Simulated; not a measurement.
Values are calculated unless marked as measured or tabulated.
Ionisation of the protactinium ion Pa2+, [Rn] 5f2 6d1, to [Rn] 5f2 as the strength of local exchange is varied. Level of theory: scalar-relativistic Kohn-Sham, Slater X-alpha exchange (alpha = 2/3 is LDA exchange), no correlation, spin-polarised, spherical densities, finite nucleus; open shells are filled with parallel spins first (spin-orbit coupling, left out, can overturn this in heavy ions); Fermi nuclear charge, rms radius 5.6995 fm (a radial shooting solver on a logarithmic mesh with Libxc functionals).

alpha = 0.659: E(Pa2+) (hartree) -27161.6950; exchange (hartree) -433.9312; IE (eV) 17.340; -e of the level emptied (eV) 13.653 (6d); <r> of it (bohr) 2.839
alpha = 0.667: E(Pa2+) (hartree) -27167.0041; exchange (hartree) -439.2854; IE (eV) 17.422; -e of the level emptied (eV) 13.730 (6d); <r> of it (bohr) 2.832
alpha = 0.717: E(Pa2+) (hartree) -27200.2098; exchange (hartree) -472.7961; IE (eV) 17.939; -e of the level emptied (eV) 14.219 (6d); <r> of it (bohr) 2.787
alpha = 0.737: E(Pa2+) (hartree) -27213.5036; exchange (hartree) -486.2228; IE (eV) 18.150; -e of the level emptied (eV) 14.418 (6d); <r> of it (bohr) 2.769
alpha = 0.801: E(Pa2+) (hartree) -27256.0874; exchange (hartree) -529.2749; IE (eV) 18.835; -e of the level emptied (eV) 15.069 (6d); <r> of it (bohr) 2.715
alpha = 0.867: E(Pa2+) (hartree) -27300.0721; exchange (hartree) -573.8101; IE (eV) 19.562; -e of the level emptied (eV) 15.762 (6d); <r> of it (bohr) 2.662

NIST Atomic Spectra Database: 18.6 +/- 0.4 eV (semi-empirical). The Delta-SCF value meets it near alpha = 0.78. Open shells are spherical and high-spin; term and fine-structure splittings are not resolved. Spin-orbit splitting is averaged out at the scalar-relativistic level.

Time and hardware: 12 timed runs behind this took 0.24 to 0.27 s of wall time each (median 0.26 s), on one thread (processor not recorded).
